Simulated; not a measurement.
A set of 12 reactions (substitution), with CCSD(T)/CBS values in kJ/mol:

| reaction | ΔE |
| --- | --- |
| `CO[SiH](F)SC` + `FCS` → `CSCF` + `CS[SiH](O)F` | -55.5 |
| `C=C(N)[TeH]` + CH₃NH₂ → `C=C(N)NC` + H₂Te | -4.5 |
| `C[O][Ge]([F])([F])[F]` + `[SH][K]` → `C[S][K]` + `[OH][Ge]([F])([F])[F]` | -14.2 |
| `CC[O][Sn]([CH3])([Cl])[Cl]` + `C=CS` → `C=CSCC` + `[CH3][Sn]([OH])([Cl])[Cl]` | -46.6 |
| `CB/C=C/O` + `[O]=[W](=[O])([OH])[F]` → `C[O][W](=[O])(=[O])[F]` + `B/C=C/O` | 78.1 |
| `O=[CH][Al]1[NH][CH]1[SiH3]` + `COCO` → `COCOC=O` + `[SiH3][CH]1[NH][AlH]1` | -57.2 |
| `NCS` + `CCS` → `CCSCN` + H₂S | -18.4 |
| `CC(O)(F)S` + NH₃ → `CC(N)(O)S` + H–F | 0.2 |
| `C[N]([SiH3])[GeH3]` + `[NH2][Al]([NH2])[OH]` → `C[O][Al]([NH2])[NH2]` + `[SiH3][NH][GeH3]` | 23.7 |
| `CC#CC` + CH₃OH → `CC#COC` + CH₄ | 62.7 |
| `OCCCF` + `O[SiH3]` → `OCCO[SiH3]` + `CF` | 50.9 |
| `CBSCF` + NH₃ → `CBSCN` + H–F | -25.8 |

Gas-phase electronic energies from the program, PBE0-D4/def2-TZVP geometries. CCSD(T)/CBS adds triple-zeta CCSD(T) − MP2 to the extrapolated MP2 energy (def2 sets, frozen cores). This one scheme is used for every species. Double bonds are as drawn, so ΔE can hold a change between cis and trans. Functionals use def2-TZVPP. B3LYP here is the variant with VWN-RPA as its local correlation; programs differ in this. def2 core potentials past Kr. For Ge, K, Sn, Te, W outer-core shells are correlated without core-valence functions, which leaves a few kJ/mol of doubt a bond. Scalar relativity is left out up to krypton. Each species was taken in one conformer, which may not be the lowest.

(1) Give the mean, mean absolute and largest difference (level minus CCSD(T)/CBS, kJ/mol) for: PBE-D4, r2SCAN-D4, B3LYP-D4, ωB97M-V, B2PLYP, r2SCAN, B3LYP, HF/def2-TZVPP, MP2/def2-TZVPP, SCS-MP2/def2-TZVPP, CCSD/def2-TZVPP, CCSD(T)/def2-TZVPP, MP2/def2-QZVPP, SCS-MP2/def2-QZVPP. (Best estimate.)

The largest T1 diagnostic in the set is 0.023, for `[O]=[W](=[O])([OH])[F]` (customary mark 0.02).

CCSD(T)/CBS is a level of theory with its own doubt, and the functionals carry their triple-zeta basis error, so these figures describe this set and don't rank the functionals.

## Answers

(1) The program gave:
```
             level  mean  mean absolute  largest
            PBE-D4  -1.7            4.4    -13.2
         r2SCAN-D4  -1.6            6.0     16.7
          B3LYP-D4  -1.1            7.3     12.4
           ωB97M-V  -0.5            5.0    -12.1
            B2PLYP  -0.7            5.7     12.1
            r2SCAN  -1.3            6.3     18.1
             B3LYP   0.4            9.0     20.6
     HF/def2-TZVPP  -0.4           15.0    -22.7
    MP2/def2-TZVPP  -2.4            3.5     -6.1
SCS-MP2/def2-TZVPP  -1.1            2.2     -7.7
   CCSD/def2-TZVPP  -0.1            4.1     -9.1
CCSD(T)/def2-TZVPP  -0.7            3.0     -5.9
    MP2/def2-QZVPP  -2.0            4.4     -7.7
SCS-MP2/def2-QZVPP  -0.7            1.5     -4.8
```

Wall-clock times of runs on species here (2 to 15 atoms): PBE-D4/def2-TZVPP single point (46 runs), 0.2 to 18 s each on 2 to 4 threads, plus one NVIDIA H100 GPU for 3 of the runs; r2SCAN-D4/def2-TZVPP single point (46 runs), 0.45 to 21 s each on 2 to 4 threads, plus one NVIDIA H100 GPU for 3 of the runs; MP2/def2-QZVPP single point (34 runs), 4.3 s to 1.8 min each on 2 to 4 threads, plus one NVIDIA H100 GPU for 4 of the runs; CCSD(T)/def2-TZVPP single point (46 runs), 0.25 s to 8.2 min each on 2 to 4 threads, plus one NVIDIA H100 GPU for 7 of the runs. They ran on various AMD EPYC, Arm Neoverse and Intel Xeon processors (where recorded). Some hosts and some GPUs were shared, so the times are rough. The program was a development build.
